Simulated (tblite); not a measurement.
Compound: C₇H₁₀.
SMILES with atom numbers: `[CH:1]#[C:2]/[C:3]([CH3:4])=[CH:5]\[CH2:6][CH3:7]` (hydrogens: H8 on C1; H9, H10, H11 on C4; H12 on C5; H13, H14 on C6; H15, H16, H17 on C7)

Computed with GFN2-xTB (tblite), gas phase: Langevin dynamics at 200 K from the optimised GFN2-xTB geometry, time step 0.5 fs, friction 0.01 fs⁻¹, 2000 steps.

Start geometry:
```
atom  x, y, z in Å
C1     -1.040    2.568    0.503
C2     -1.022    1.401    0.222
C3     -1.053    0.017   -0.084
C4     -2.397   -0.635    0.073
C5      0.038   -0.639   -0.484
C6      1.396   -0.038   -0.647
C7      2.383   -0.635    0.358
H8     -1.036    3.590    0.741
H9     -2.747   -0.531    1.100
H10    -3.128   -0.152   -0.575
H11    -2.345   -1.691   -0.178
H12    -0.033   -1.699   -0.695
H13     1.756   -0.240   -1.660
H14     1.341    1.043   -0.511
H15     2.430   -1.717    0.252
H16     2.071   -0.402    1.374
H17     3.379   -0.229    0.200
```

The statistics below take the 31 frames saved every 25 fs from 250 to 1000 fs; their kinetic temperature (all 3N coordinates) averages 209 K.

Problem. Give the mean, spread and extremes of the bond lengths.

Solution. 
```json
{"bond": "C1≡C2", "start (Å)": "1.201", "mean (Å)": "1.205", "standard deviation (Å)": "0.008", "shortest (Å)": "1.190", "longest (Å)": "1.218"}
{"bond": "C2–C3", "start (Å)": "1.418", "mean (Å)": "1.434", "standard deviation (Å)": "0.022", "shortest (Å)": "1.391", "longest (Å)": "1.474"}
{"bond": "C3–C4", "start (Å)": "1.502", "mean (Å)": "1.495", "standard deviation (Å)": "0.024", "shortest (Å)": "1.455", "longest (Å)": "1.562"}
{"bond": "C3=C5", "start (Å)": "1.334", "mean (Å)": "1.335", "standard deviation (Å)": "0.017", "shortest (Å)": "1.299", "longest (Å)": "1.369"}
{"bond": "C5–C6", "start (Å)": "1.494", "mean (Å)": "1.494", "standard deviation (Å)": "0.020", "shortest (Å)": "1.453", "longest (Å)": "1.539"}
{"bond": "C6–C7", "start (Å)": "1.530", "mean (Å)": "1.540", "standard deviation (Å)": "0.031", "shortest (Å)": "1.475", "longest (Å)": "1.623"}
{"bond": "C1–H8", "start (Å)": "1.049", "mean (Å)": "1.052", "standard deviation (Å)": "0.026", "shortest (Å)": "1.001", "longest (Å)": "1.114"}
{"bond": "C4–H9", "start (Å)": "1.090", "mean (Å)": "1.090", "standard deviation (Å)": "0.017", "shortest (Å)": "1.063", "longest (Å)": "1.124"}
{"bond": "C4–H10", "start (Å)": "1.090", "mean (Å)": "1.093", "standard deviation (Å)": "0.038", "shortest (Å)": "1.000", "longest (Å)": "1.176"}
{"bond": "C4–H11", "start (Å)": "1.087", "mean (Å)": "1.089", "standard deviation (Å)": "0.019", "shortest (Å)": "1.059", "longest (Å)": "1.146"}
{"bond": "C5–H12", "start (Å)": "1.083", "mean (Å)": "1.088", "standard deviation (Å)": "0.031", "shortest (Å)": "1.027", "longest (Å)": "1.177"}
{"bond": "C6–H13", "start (Å)": "1.094", "mean (Å)": "1.101", "standard deviation (Å)": "0.027", "shortest (Å)": "1.029", "longest (Å)": "1.169"}
{"bond": "C6–H14", "start (Å)": "1.091", "mean (Å)": "1.097", "standard deviation (Å)": "0.031", "shortest (Å)": "1.030", "longest (Å)": "1.163"}
{"bond": "C7–H15", "start (Å)": "1.088", "mean (Å)": "1.090", "standard deviation (Å)": "0.030", "shortest (Å)": "1.036", "longest (Å)": "1.141"}
{"bond": "C7–H16", "start (Å)": "1.088", "mean (Å)": "1.088", "standard deviation (Å)": "0.023", "shortest (Å)": "1.040", "longest (Å)": "1.137"}
{"bond": "C7–H17", "start (Å)": "1.087", "mean (Å)": "1.090", "standard deviation (Å)": "0.027", "shortest (Å)": "1.038", "longest (Å)": "1.151"}
```

Problem. Give the same statistics for bond angles, one of each kind among heavy atoms.

Solution. 
| angle | start (°) | mean (°) | standard deviation (°) | smallest (°) | largest (°) |
| --- | --- | --- | --- | --- | --- |
| C1–C2–C3 | 177.6 | 170.6 | 5.4 | 151.6 | 176.5 |
| C2–C3–C4 | 114.9 | 114.1 | 2.7 | 106.1 | 119.4 |
| C2–C3–C5 | 121.8 | 121.2 | 2.8 | 115.9 | 127.8 |
| C4–C3–C5 | 123.3 | 124.3 | 2.5 | 119.7 | 131.1 |
| C3–C5–C6 | 125.3 | 126.2 | 3.6 | 119.2 | 135.3 |
| C5–C6–C7 | 111.0 | 111.7 | 2.9 | 104.2 | 120.0 |

Problem. How far does each atom move about its mean position (frames aligned on the start, all atoms weighted alike), and what rms force does it feel?

Solution. 
```json
{"atom": "C1", "rms displacement (Å)": "0.27", "rms force (eV/Å)": "1.41"}
{"atom": "C2", "rms displacement (Å)": "0.19", "rms force (eV/Å)": "1.27"}
{"atom": "C3", "rms displacement (Å)": "0.11", "rms force (eV/Å)": "1.82"}
{"atom": "C4", "rms displacement (Å)": "0.08", "rms force (eV/Å)": "1.76"}
{"atom": "C5", "rms displacement (Å)": "0.18", "rms force (eV/Å)": "1.56"}
{"atom": "C6", "rms displacement (Å)": "0.18", "rms force (eV/Å)": "1.70"}
{"atom": "C7", "rms displacement (Å)": "0.22", "rms force (eV/Å)": "1.62"}
{"atom": "H8", "rms displacement (Å)": "0.39", "rms force (eV/Å)": "0.99"}
{"atom": "H9", "rms displacement (Å)": "0.44", "rms force (eV/Å)": "0.60"}
{"atom": "H10", "rms displacement (Å)": "0.43", "rms force (eV/Å)": "1.26"}
{"atom": "H11", "rms displacement (Å)": "0.39", "rms force (eV/Å)": "0.64"}
{"atom": "H12", "rms displacement (Å)": "0.27", "rms force (eV/Å)": "1.04"}
{"atom": "H13", "rms displacement (Å)": "0.35", "rms force (eV/Å)": "0.88"}
{"atom": "H14", "rms displacement (Å)": "0.41", "rms force (eV/Å)": "1.02"}
{"atom": "H15", "rms displacement (Å)": "0.46", "rms force (eV/Å)": "0.99"}
{"atom": "H16", "rms displacement (Å)": "0.53", "rms force (eV/Å)": "0.82"}
{"atom": "H17", "rms displacement (Å)": "0.35", "rms force (eV/Å)": "0.90"}
```

The displacements run from 0.08 to 0.53 Å, the largest at H16.

Problem. Follow the torsion C3–C5–C6–C7 through every second one of these frames.

Solution. 
```tsv
t (fs)	C3–C5–C6–C7 (°)
250	124
300	124
350	127
400	139
450	144
500	130
550	129
600	131
650	149
700	135
750	107
800	93
850	78
900	98
950	101
1000	94
```

Largest departure from the start value over all these frames: C3–C5–C6–C7 36° (start 114°).

Problem. How widely does the potential energy scatter, against a harmonic estimate?

Solution. Mean 0.42 eV above the start, standard deviation 0.074 eV, range 0.24 to 0.57 eV. For 45 classical harmonic modes at 200 K the canonical values are 45kT/2 = 0.39 eV and kT·√(45/2) = 0.082 eV.

The run is classical and short, so these are rough statistics of one trajectory.

The cost below is that of the whole dynamics run. Time: 11 s wall; peak memory 0.18 GiB. Hardware: one thread of an Arm Neoverse V1, no GPU (shared host).
